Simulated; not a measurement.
All-electron atom: Bi I in [Hg] 6p2 7s1 (not the ground configuration).

All-electron calculation, Dirac Kohn-Sham, XLYP, spin-unpolarised, spherical densities, point nucleus; open shells are shared between the two j in proportion to 2j + 1. Program: a radial shooting solver on a logarithmic mesh with Libxc functionals.

Energy parts (hartree):
| part | energy |
|---|---|
| total | -21583.5290 |
| kinetic | 25251.7521 |
| electron-nucleus | -54721.6184 |
| Hartree | 8287.0678 |
| exchange-correlation | -400.7306 |

Orbitals (lengths in bohr, moments of r in powers of bohr):
orbital      occ.  eigenvalue (hartree)      <r>  small-component weight
1s1/2           2             -3327.269  0.01578                1.01e-01
2s1/2           2             -597.3717  0.06575                2.33e-02
2p1/2           2             -573.8763  0.05388                2.34e-02
2p3/2           4             -488.5787  0.06292                2.05e-02
3s1/2           2             -144.2632   0.1710                7.84e-03
3p1/2           2             -133.6654   0.1615                7.79e-03
3p3/2           4             -114.5671   0.1780                6.95e-03
3d3/2           4             -97.23713   0.1545                6.84e-03
3d5/2           6             -93.18940   0.1595                6.61e-03
4s1/2           2             -33.19672   0.3768                2.72e-03
4p1/2           2             -28.59200   0.3777                2.62e-03
4p3/2           4             -23.88454   0.4125                2.29e-03
4d3/2           4             -16.40624   0.4161                2.09e-03
4d5/2           6             -15.52804   0.4272                2.01e-03
4f5/2           6              -5.82297   0.4381                1.65e-03
4f7/2           8              -5.62118   0.4443                1.62e-03
5s1/2           2              -5.90559   0.8313                7.47e-04
5p1/2           2              -4.30943   0.8851                6.58e-04
5p3/2           4              -3.40116   0.9750                5.54e-04
5d3/2           4              -1.18071    1.209                3.64e-04
5d5/2           6              -1.07022    1.252                3.41e-04
6s1/2           2              -0.64239    2.134                1.21e-04
6p1/2    0.666667              -0.31879    2.621                7.79e-05
6p3/2     1.33333              -0.23759    2.995                5.89e-05
7s1/2           1              -0.06431    6.534                1.26e-05
7p1/2           0              -0.02443    9.318                6.08e-06
7p3/2           0              -0.01903    10.40                5.00e-06

The highest occupied level is 7s1/2 at -1.750 eV. Summed over all electrons, <r^2> = 110.5 bohr^2, which gives a Langevin (diamagnetic) susceptibility term of -87.5 x 10^-6 cm^3/mol. The density falls to 0.001 e/bohr^3 at r = 4.96 bohr.

The run behind this took 0.28 s of wall time on one thread (processor not recorded).
